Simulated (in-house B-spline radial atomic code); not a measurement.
Whole-atom quantities along the 90-electron series, configuration [Rn] 5f4. Computed with a radial B-spline atomic code at the basis-set limit: non-relativistic Hartree-Fock, average of the configuration, point nuclei.

For ions that NIST doesn't list, the configuration is carried over from the isoelectronic series.

This level leaves out relativity, spin-orbit splitting included, which matters for heavy ions.

| ion | Z | E/Z² (Eh) | Σ<r²> (bohr²) | n(0)/Z³ (bohr⁻³) | Lamb diamagnetic shielding (ppm) | repulsion over attraction |
| --- | --- | --- | --- | --- | --- | --- |
| Lr13+ | 103 | -3.1578 | 28.33 | 0.72465 | 13544.6 | 0.14751 |
| Rf14+ | 104 | -3.1683 | 26.993 | 0.7249 | 13707.4 | 0.14662 |
| Db15+ | 105 | -3.1787 | 25.764 | 0.72514 | 13870.2 | 0.14573 |
| Sg16+ | 106 | -3.1889 | 24.629 | 0.72539 | 14033 | 0.14485 |
| Bh17+ | 107 | ? | ? | ? | ? | ? |
| Hs18+ | 108 | -3.2091 | 22.603 | 0.72586 | 14358.2 | 0.14308 |
| Mt19+ | 109 | -3.2189 | 21.694 | 0.7261 | 14520.8 | 0.1422 |
| Ds20+ | 110 | -3.2286 | 20.846 | 0.72633 | 14683.2 | 0.14132 |
| Rg21+ | 111 | -3.2382 | 20.052 | 0.72655 | 14845.7 | 0.14045 |
| Cn22+ | 112 | ? | ? | ? | ? | ? |
| Fl24+ | 114 | -3.2663 | 17.951 | 0.72722 | 15332.8 | 0.13786 |
| Mc25+ | 115 | -3.2754 | 17.33 | 0.72743 | 15495.1 | 0.13701 |
| Lv26+ | 116 | -3.2844 | 16.745 | 0.72764 | 15657.3 | 0.13616 |
| Ts27+ | 117 | ? | ? | ? | ? | ? |
| Og28+ | 118 | -3.302 | 15.666 | 0.72806 | 15981.7 | 0.13449 |

(1) Fill in the row of Bh17+.

(2) Fill in the row of Cn22+.

(3) Fill in the row of Ts27+.

(4) With what power of Z does the column «Σ<r²> (bohr²)» change over this range?

Results:

(1) E/Z² (Eh): -3.1991; Σ<r²> (bohr²): 23.579; n(0)/Z³ (bohr⁻³): 0.72563; Lamb diamagnetic shielding (ppm): 14195.6; repulsion over attraction: 0.14396.

(2) E/Z² (Eh): -3.2477; Σ<r²> (bohr²): 19.308; n(0)/Z³ (bohr⁻³): 0.72678; Lamb diamagnetic shielding (ppm): 15008.1; repulsion over attraction: 0.13958.

(3) E/Z² (Eh): -3.2932; Σ<r²> (bohr²): 16.191; n(0)/Z³ (bohr⁻³): 0.72785; Lamb diamagnetic shielding (ppm): 15819.5; repulsion over attraction: 0.13532.

(4) A fit of the logarithm of its size against log Z from Z = 103 to 118 has slope -4.33. Unscreened non-relativistic hydrogenic orbitals would give -2.

Timing: 15 timed runs behind this took 0.08 to 0.15 s of wall time each (median 0.14 s), on one thread (processor not recorded).
